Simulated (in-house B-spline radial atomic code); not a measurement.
## One electron outside the [Rn] 5f14 6d10 7s2 (7p1/2)2 core: Lv II (Lv+)

Computed with an all-electron radial atomic-structure program (B-spline basis), no-pair Dirac-Coulomb Hamiltonian, finite nucleus. Rungs: frozen-core Dirac-Hartree-Fock (DHF); Brueckner orbitals from the second-order correlation potential; the same with the Coulomb interaction screened by the core and the hole-particle interaction summed; Breit and QED terms from differences of relaxed Dirac-Fock atoms, where computed. Partial waves beyond l = 6 are extrapolated. The tables show a selection of states; those near core-excited levels, with erratic corrections or far from their DHF start are never shown.

The shells are closed in jj coupling only; the real ground state mixes other jj configurations.

The configuration is carried over from the isoelectronic series.

Command:
```bash
python run_mb.py task.json out
```
Settings (nuclear radius in fm, box in bohr, cutoff in hartree; a minus after a letter marks j = l - 1/2):
```
basis_form          2
Z                   116
core_configuration  [Rn] 5f14 6d10 7s2 7p-2
rms_radius          6.12259
mass_number         293
speed_of_light      137.036
box_radius          88.125
lmax                6
intervals           69
virtual_cutoff      26912.0
```

Time taken, with all properties: 7.8 min on 1 thread of Intel(R) Xeon(R) 6975P-C, on a shared host.

Removal energies (cm⁻¹):

```tsv
state	DHF	second order	screened	Breit + QED	final
7p3/2	100839	112396	110750	61.3	110811
8s1/2	65576	70403	69486	-118	69368
8p1/2	51308	?	?	?	?
7d3/2	47877	52161	51617	50.8	51668
7d5/2	45421	49392	48755	28.4	48783
```

(1) What does correlation do to 8p1/2?

Electric-dipole lines from 7p3/2 (reduced matrix elements in atomic units, length form, static core polarisation, sign of DHF taken positive):

```
upper    DHF  + core polarisation  + Brueckner  λ (nm)  A (s⁻¹)
8s1/2  3.186                 2.84         2.66  241.29  5.1e+08
```

Magnetic hyperfine constants per unit nuclear g factor (MHz, nucleus as a uniformly magnetised ball; they apply to isotopes with nuclear spin):

| state | DHF | + core polarisation | + Brueckner |
| --- | --- | --- | --- |
| 7p3/2 | 1571 | -4911 | -5074 |
| 8s1/2 | 29870 | 36260 | 42800 |
| 8p1/2 | 8702 | 10810 | 12890 |

(2) What is the static scalar polarisability of 7p3/2?

Answers

(1) It adds 2506 cm⁻¹ to the removal energy in second order and 2191 cm⁻¹ with screening; Breit and QED add -90.5 cm⁻¹, for a final 53408 cm⁻¹.

(2) 27.07 bohr³: 11.03 from the core and 16.05 from the valence electron, Pauli blocking included.
